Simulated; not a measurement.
Question: The mean radii <r> (bohr) of the occupied orbitals of an atom or ion are listed with their occupations. Calculated with a radial shooting solver on a logarithmic mesh with Libxc functionals: scalar-relativistic Kohn-Sham, LDA (Slater exchange, VWN5 correlation), spin-polarised, spherical densities, finite nucleus; Fermi nuclear charge, rms radius of each element as measured or else 0.836 A^(1/3) + 0.57 fm.

| orbital | occ. | <r> |
|---|---|---|
| 1s | 2 | 0.01434 |
| 2s | 2 | 0.06025 |
| 2p | 6 | 0.05564 |
| 3s | 2 | 0.1554 |
| 3p | 6 | 0.1588 |
| 3d | 10 | 0.1443 |
| 4s | 2 | 0.3380 |
| 4p | 6 | 0.3628 |
| 4d | 10 | 0.3775 |
| 4f | 14 | 0.3788 |
| 5s | 2 | 0.7139 |
| 5p | 6 | 0.8045 |
| 5d | 10 | 0.9609 |
| 6s | 2 | 1.593 |
| 6p | 6 | 1.956 |
| 7s | 2 | 3.906 |

Name the element and its charge. Open shells, if any, are filled with parallel spins first.

Answer: Z = 89, actinium, charge +1: Ac+ in [Rn] 7s2. The 1s radius gives Z: for a bare nucleus <r> = (2 gamma + 1)/(2Z) with gamma = sqrt(1 - (Z/c)^2), 0.01416 bohr for Z = 89, and screening makes it slightly larger (0.01434 here). The occupations add up to 88, and the charge is Z minus that.

The calculation behind this took 0.6 s on one thread (processor not recorded).
